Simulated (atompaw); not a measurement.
# Pseudopotential generation for thallium (Tl): PAW (atompaw), PBEsol, scalar-relativistic.

The input file (atompaw 4.2.0.5):

```
Tl 81
GGA-PBESOL scalarrelativistic loggrid 2001 logderivrange -3 5 201
6 6 5 4 0 0
6 1 1
0 0 0
c
c
c
c
c
v
c
c
c
c
v
c
c
v
c
2
2.00 1.90 1.75 1.75
y
0.05
n
y
1.8
n
y
-0.05
n
custom polynom vanderbiltortho sinc
3 -0.5 ultrasoft
1.95
2.00
2.00
2.00
1.50
2.00
PWSCFOUT
UPFDX 0.0125d0 UPFXMIN -7.d0 UPFZMESH 81.d0
END
```

Command:

```bash
atompaw < Tl.input > Tl.log
```

The program printed (summary file):

```
[... start of the log left out ...]
   Valence                  :     -825.67238579675234

 PAW parameters:
       lmax =            2
         rc =    2.0045132557956769
        irc =         1465
   rc_shape =    1.9102869936462072
    rc_vloc =    1.7589450054096931
    rc_core =    1.7589450054096931
   Vloc: Non norm-conserving form with l= 3;e=  -5.0000E-01
   Projector type: polynomial pseudization + Vanderbilt ortho.
   Sinc^2 compensation charge shape zeroed at   1.9103E+00

 Number of basis functions     6
 No.   n  nodes  l      Energy         Cp coeff         Occ
  1    6    5    0   -0.7053376E+00  0.6098027E+02  0.2000000E+01
  2  999    6    0    0.5000000E-01  0.1510935E+02  0.0000000E+00
  3    6    4    1   -0.1735432E+00  0.1954636E+03  0.1000000E+01
  4  999    5    1    0.1800000E+01  0.1188764E+02  0.0000000E+00
  5    5    2    2   -0.1137684E+01 -0.2785117E+02  0.1000000E+02
  6  999    3    2   -0.5000000E-01 -0.7483193E+00  0.0000000E+00

 Eigenvalues of overlap operator (in the basis of projectors):
    1       -1.59610828E+00
    2        3.78610766E-03
    3        4.35896296E+00
    4        1.92535721E+02
    5        2.36133494E+03
    6        9.18158855E+05

The overlap operator has at least one negative eigenvalue!
It might be not positive definite...
Program is stopping.
This probably means that your projectors are too similar
or that your PAW basis is incomplete.
Advice: try to change your input parameters (f.i. : reference energies).
```

The run stopped because the overlap operator built from these waves and projectors is not positive definite.

The run took about 9.6 s on one core of a shared server CPU.
